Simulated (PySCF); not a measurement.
Identify the unknown among the candidates.

All candidates are C6H9NS.

| technique | computed result |
| --- | --- |
| Rotational structure | rotational constants A, B, C: 3.789, 0.863, 0.762 GHz [GFN2-xTB] |
| UV, strongest line | among the 6 lowest singlet transitions: S2 at 6.22 eV (199 nm, f = 0.043) [TDDFT PBE0/def2-SVPD] |
| 1H NMR | chemical shifts (computed TMS as zero) by class: 1.72 (1 H), 1.64 (3 H), 1.42 (1 H), 1.25 (1 H), 1.06 (1 H), 0.98 (1 H), 0.91 (1 H) ppm [GIAO PBE0/pcSseg-1] |
| NMR, other nuclei | isotropic shieldings of nuclei other than C and H, by class: -24 (1 N), 505 (1 S) ppm [GIAO PBE0/pcSseg-1] |
| 13C NMR | chemical shifts (computed TMS as zero) by class: 125.7 (1 C), 48.4 (1 C), 36.4 (1 C), 29.7 (1 C), 18.6 (1 C), 7.8 (1 C) ppm [GIAO PBE0/pcSseg-1] |
| Polarisability | 94.4 au [PBE0/def2-SVPD] |
| Dipole | 3.05 D [PBE0/def2-SVPD] |
| Triplet | lowest triplet excitation (Tamm–Dancoff): 5.05 eV [TDA PBE0/def2-SVPD] |
| UV, first state | lowest singlet excitation: 5.54 eV (224 nm, f = 0.002) [TDDFT PBE0/def2-SVPD] |

Electronic properties: PySCF, gas phase, density fitting. Levels stand in brackets. The structure is a single GFN2-xTB conformer in the gas phase; no vibrational or solvent corrections. NMR values are class means; diastereotopic atoms form classes of their own.

Question: Which candidate is it?
A. `CC(C)c1cscn1`
B. `CC(=S)C1=CCNC1`
C. `C[C@@H](S)[C@@H]1C[C@H]1C#N`
D. `CC#CCN(C)C=S`
E. `CNc1ccsc1C`

Answer: C. It is `C[C@@H](S)[C@@H]1C[C@H]1C#N`. Numbering: `[CH3:1][C@@H:2]([SH:3])[C@@H:4]1[CH2:5][C@H:6]1[C:7]#[N:8]`. Its formula, C6H9NS, gives 3 degrees of unsaturation: 1 ring and 2 π bonds in the structure found. 6 carbons fall into 6 classes; from least to most shielded: nitrile carbon [C7] (125.7 ppm), chain sp3 carbon bound to sulfur [C2] (48.4 ppm), three-membered-ring carbon [C4] (36.4 ppm), methyl carbon [C1] (29.7 ppm), three-membered-ring carbon [C5] (18.6 ppm), sp3 carbon next to a nitrile [C6] (7.8 ppm). Hydrogen classes from least to most shielded: 1 H on a thiol sulfur, S3 (1.72 ppm), 3 H on a methyl carbon, C1 (1.64 ppm, a mean of values up to 0.6 ppm apart in this geometry), 1 H on an sp3 carbon bound to sulfur, C2 (1.42 ppm), 1 H on a three-membered-ring carbon, C5 (1.25 ppm), 1 H on a three-membered-ring carbon, C4 (1.06 ppm), 1 H on an sp3 carbon next to a nitrile, C6 (0.98 ppm), 1 H on a three-membered-ring carbon, C5 (0.91 ppm). The other shieldings belong to: -24 ppm, nitrile nitrogen [N8]; 505 ppm, thiol sulfur [S3]. The optimised geometry has point group C1 and is an asymmetric top.

The others, at the same levels:
- `CC(C)c1cscn1` fails: it has 5 carbon classes against 6; its computed 13C shifts are 167.8 (1 C), 157.3 (1 C), 120.3 (1 C), 36.3 (1 C), 25.5 (2 C) ppm, 1H shifts are 8.35 (1 H), 6.81 (1 H), 2.98 (1 H), 1.45 (6 H) ppm and lowest triplet excitation (Tamm–Dancoff) is 3.80 eV (against 5.05 eV).
- `CC#CCN(C)C=S` fails: its computed 13C shifts are 194.9 (1 C), 87.5 (1 C), 80.3 (1 C), 41.7 (1 C), 37.7 (1 C), 4.5 (1 C) ppm, 1H shifts are 9.13 (1 H), 5.03 (2 H), 3.29 (3 H), 2.03 (3 H) ppm and lowest singlet excitation is 3.51 eV (354 nm, f = 0.000) (against 5.54 eV).
- `CNc1ccsc1C` fails: its computed 13C shifts are 149.7 (1 C), 128.9 (1 C), 119.8 (1 C), 115.5 (1 C), 34.9 (1 C), 13.4 (1 C) ppm, 1H shifts are 6.82 (1 H), 6.66 (1 H), 3.04 (3 H), 2.57 (1 H), 2.24 (3 H) ppm and rotational constant A is 2.948 GHz (against 3.789 GHz).
- `CC(=S)C1=CCNC1` fails: its computed 13C shifts are 248.9 (1 C), 157.4 (1 C), 142.7 (1 C), 62.3 (1 C), 61.7 (1 C), 39.4 (1 C) ppm, 1H shifts are 6.69 (1 H), 4.28 (2 H), 4.21 (2 H), 3.23 (3 H), 0.94 (1 H) ppm and rotational constant A is 3.432 GHz (against 3.789 GHz).

Each candidate is one conformer, not necessarily the lowest. The conformers computed, where there is a choice (atom-mapped SMILES and torsion angles):
- `[CH3:1][C@@H:2]([SH:3])[C@@H:4]1[CH2:5][C@H:6]1[C:7]#[N:8]`: C1–C2–C4–C5 157°, H–S3–C2–C1 62°
- `[CH3:1][CH:2]([CH3:3])[c:4]1[cH:5][s:6][cH:7][n:8]1`: C1–C2–C4–C5 -119°
- `[CH3:1][C:2]#[C:3][CH2:4][N:5]([CH3:6])[CH:7]=[S:8]`: C3–C4–N5–C6 63°, C4–N5–C7–S8 -1°
- `[CH3:1][NH:2][c:3]1[cH:4][cH:5][s:6][c:7]1[CH3:8]`: C1–N2–C3–C4 24°

The conformers of `CC(=S)C1=CCNC1` aren't listed.

Timing: 9 timed runs behind this (inputs of 17 atoms) took 23 s to 1.7 min of wall time each (median 64 s), on one thread of various Arm Neoverse processors (where recorded). Among them: PBE0/pcSseg-1 NMR shielding (5 runs), 23 to 69 s each; TDDFT PBE0/def2-SVPD (3 runs), 43 s to 1.7 min each. This isn't a like-for-like benchmark. Some hosts were shared with other jobs.
